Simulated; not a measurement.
Ligand exchange: SnH3(CH3) + C4H10S → SnH3(SH) + C5H12

Species: SnH3(CH3), singlet; C4H10S `CCCCS`, singlet; SnH3(SH), singlet; C5H12 (pentane) `CCCCC`, singlet. The partners trade CH3 for SH: Sn–CH3 and C–SH bonds give way to Sn–SH and C–CH3.

Shapes, held fixed at every level: PBE0-D4/def2-TZVP. Flexible molecules stand in one conformer, not always the lowest. Programs: an electronic-structure code. Electronic energies: no zero-point or thermal term.

```json
{"level": "HF/def2-SVP", "kind": "Hartree–Fock", "ΔE (kJ/mol)": "-99.8", "less CCSD(T)/def2-TZVPP": "-23.2"}
{"level": "PBE-D4/def2-TZVPP", "kind": "GGA", "ΔE (kJ/mol)": "-78.6", "less CCSD(T)/def2-TZVPP": "-2.0"}
{"level": "B3LYP-D4/def2-TZVPP", "kind": "global hybrid", "ΔE (kJ/mol)": "-81.4", "less CCSD(T)/def2-TZVPP": "-4.8"}
{"level": "BHLYP-D4/def2-TZVPP", "kind": "global hybrid", "ΔE (kJ/mol)": "-86.0", "less CCSD(T)/def2-TZVPP": "-9.4"}
{"level": "PBE0-D4/def2-TZVPP", "kind": "global hybrid", "ΔE (kJ/mol)": "-81.8", "less CCSD(T)/def2-TZVPP": "-5.2"}
{"level": "r2SCAN0-D4/def2-TZVPP", "kind": "global hybrid", "ΔE (kJ/mol)": "-83.7", "less CCSD(T)/def2-TZVPP": "-7.1"}
{"level": "B2PLYP/def2-TZVPP", "kind": "double hybrid", "ΔE (kJ/mol)": "-79.5", "less CCSD(T)/def2-TZVPP": "-2.9"}
{"level": "CCSD(T)/def2-TZVPP", "kind": "coupled cluster or CI", "ΔE (kJ/mol)": "-76.6", "less CCSD(T)/def2-TZVPP": "0.0"}
```

The highest level, CCSD(T)/def2-TZVPP, gives ΔE = -76.6 kJ/mol; the levels span -99.8 to -76.6. The column of differences is taken from that level and isn't an error. No measured value is set beside it here. For atoms past krypton def2 sets carry core potentials with scalar relativity. Outer-core shells of Sn are correlated, in sets that cover them unevenly.

Timing: 35 timed runs behind this (inputs of 6 to 17 atoms) took 0.8 s to 18 min of wall time each (median 4.8 s), on 2 to 4 threads of AMD EPYC 7R13 or Arm Neoverse V1 (where recorded), plus one NVIDIA H100 GPU for 8 of the runs. Some hosts and some GPUs were shared, so the times are rough. The program was a development build.
